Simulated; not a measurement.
A made-up structure of C$_{2}$H$_{4}$OSi, closed shell:

C1  (0.119, 0.446, -0.950)
Si2  (-0.687, 0.952, 0.708)
C3  (-0.145, -0.744, 0.334)
O4  (0.082, -0.712, -1.076)
H5  (0.382, 0.695, -1.882)
H6  (0.265, 1.731, 1.718)
H7  (0.888, -0.963, 0.797)
H8  (-0.904, -1.405, 0.351)
(Å)

It is relaxed with PBE-D4/def2-SVP and then PBE0-D4/def2-TZVP. Atoms count as bonded within 1.22 times the sum of their covalent radii (H–H: 0.88 Å). The end point is not checked to be a true minimum.

(1) Does its bonding change? (A judgement: the text doesn't fix the answer.)

## Answers

(1) By the calculation: Yes. Formed: none; broken: C1–C3.

Where it ends: The first stage lowers the energy by 3.55 eV in 8 steps. It ends as C₂H₄OSi (C1=[SiH]CO1):
C1  (0.148, 0.639, -1.009)
Si2  (-0.619, 0.987, 0.595)
C3  (-0.170, -0.908, 0.435)
O4  (0.071, -0.687, -0.981)
H5  (0.421, 1.054, -1.978)
H6  (0.277, 1.798, 1.479)
H7  (0.775, -1.180, 0.903)
H8  (-0.904, -1.704, 0.556)
(Å)

For scale, one of the runs: PBE0-D4/def2-TZVP relaxation, 154 basis functions, launched by `dft run in.yaml --threads 2 --pin off --events-out ev --progress --plain --max-ram 4352MiB`. Hardware: 2 CPU threads of an Intel Xeon 6975P-C, shared host. Wall time about 20 s.
